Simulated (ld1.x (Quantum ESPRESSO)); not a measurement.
**Scattering properties, TM potential for Ca**

ld1.x (Quantum ESPRESSO) 7.5 input, shortened:

```
&input
   title='Ca', zed=20., rel=2, dft='PZ', iswitch=3,
   config='[Ar] 3d0 4s2 4p0', rel_dist='average'
 /
 &inputp
   pseudotype=2, tm=.true., lloc=0,
   nlcc=.true., rcore=0.85
 /
3
3P  2  1   6.00   0.00  1.85  1.85  0.0
3D  3  2   0.00   0.00  2.80  2.80  0.0
3S  1  0   2.00   0.00  1.05  1.05  0.0
 &test
   configts(1)='3s2 3p6 3d0 4s2 4p0'
 /
```

Open shells are filled in proportion to 2j + 1 (rel_dist='average').

Occupied shells without a wave of their own: 4s. They enter only through the test configuration that unscreens the potential, and ld1.x also counts them in the model core charge.

The phase is arctan(r·u′/u) with u = r·R(r), unwrapped; energies in Ry, scanned from -5 to 5 Ry. A pole is an energy at which the radial function vanishes at the test radius. The pseudo phase is shifted by a multiple of π to meet the all-electron one at the reference energy, and phase errors are pseudo minus all-electron; the curves can meet again beyond the range given. Levels narrower than the energy grid can be missing from the lists of poles.

**Question.** For each channel, where are the poles, and over which energies does the pseudopotential scatter like the atom?

**Answer.**

```tsv
channel	radius (bohr)	reference energy (Ry)	poles, all-electron	poles, pseudo	unbroken range about the reference energy with phases within 0.05 rad	phase error 1 Ry above the reference energy (rad)
s	3.04	-3.44	-3.42, 1.69	-3.42, 1.66	below 3.9	-0.000
p1/2	3.04	-2.08	-2.02, 2.42	-2.02, 2.38	below 4.5	-0.000
p3/2	3.04	-2.05	-2.00, 2.44	-2.00, 2.40	below 4.5	-0.000
d3/2	3.04	-0.16	0.14, 3.57	0.14, 4.39	below 0.9	+0.040
d5/2	3.04	-0.16	0.14, 3.58	0.14, 4.40	below 0.9	+0.040
```

ld1.x takes every shell without a wave as core, so the model core holds the 4s electrons as well and exchange and correlation see them twice. This cancels in the reference configuration, but the file is broken for other ones, and its errors say nothing about a proper core correction.

Phases in the p3/2 channel:

| E (Ry) | all-electron | pseudo |
| --- | --- | --- |
| -5.00 | 1.414 | 1.414 |
| -4.48 | 1.404 | 1.404 |
| -3.96 | 1.391 | 1.391 |
| -3.44 | 1.373 | 1.373 |
| -2.92 | 1.346 | 1.346 |
| -2.40 | 1.279 | 1.279 |
| -1.88 | -1.710 | -1.710 |
| -1.36 | -1.832 | -1.832 |
| -0.84 | -1.922 | -1.923 |
| -0.32 | -2.093 | -2.095 |
| 0.20 | -2.638 | -2.649 |
| 0.72 | -3.958 | -3.974 |
| 1.24 | -4.447 | -4.454 |
| 1.76 | -4.608 | -4.613 |
| 2.28 | -4.692 | -4.697 |
| 2.80 | -4.752 | -4.758 |
| 3.32 | -4.808 | -4.816 |
| 3.84 | -4.874 | -4.888 |
| 4.36 | -4.982 | -5.015 |
| 4.88 | -5.252 | -5.392 |

The run behind this took 1.6 s of wall time on one thread (processor not recorded).
